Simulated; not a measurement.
Reactions of C₂H₅FOSi (`C=C[SiH](O)F`).

Calculated with an electronic-structure code (gas phase, PBE0-D4/def2-TZVP geometries, no zero-point term in ΔE). CBS: MP2 limit from def2 TZ/QZ plus the TZ coupled-cluster correction, frozen cores. This one scheme is used for every species, atoms too. DFT in def2-TZVPP. Open shells (•) are unrestricted, without spin–orbit coupling. Spin–orbit coupling would lower the free atoms: a little for F. For Ge, Se outer-core shells are correlated without core-valence functions, so the limit isn't a true one: a few kJ/mol of doubt a bond, and 10 to 20 or more in all where bonds break to atoms. Scalar relativity is left out up to krypton. One conformer a species, not always the lowest.

| reaction | CCSD(T)/CBS(def2) (kJ/mol) |
| --- | --- |
| `C=C[SiH](O)F` + `N=C[SeH]` → `C=C/N=C\[SeH]` + `O[SiH2]F` | 36 |
| `C=C[SiH](O)F` + `O[SiH3]` → `C=C[SiH](O)[SiH2]O` + H–F | 172 |
| `C=C[SiH](O)F` → F• + `C=C[SiH]O`• | 685 |
| `C=C[SiH](O)F` + `[CH3][GeH]([OH])[SeH]` → `C=C[SiH](O)O` + `[CH3][GeH]([F])[SeH]` | ? |
| `C=C[SiH](O)F` + `[CH3][AlH][Cl]` → `[CH3][Al]([Cl])[SiH](O)F` + `C=C` | 25 |

Q: Fill in the missing values. (Estimate.)

A: The calculation gave: `C=C[SiH](O)F` + `[CH3][GeH]([OH])[SeH]` → `C=C[SiH](O)O` + `[CH3][GeH]([F])[SeH]`: +13.8 kJ/mol.

Largest T1 diagnostic: 0.027, for `C=C[SiH]O`•, so its coupled-cluster energy is less sure.

Wall-clock times of runs on species here (2 to 14 atoms): PBE0-D4/def2-TZVPP single point (14 runs), 0.15 to 4 s each on 2 to 4 threads, plus one NVIDIA H100 GPU for one of the runs; PBE0-D4/def2-TZVP vibrational analysis (10 runs), 1.2 s to 3 min each on 2 to 4 threads. They ran on various AMD EPYC, Arm Neoverse and Intel Xeon processors (where recorded). Some hosts and some GPUs were shared, so the times are rough. The program was a development build.
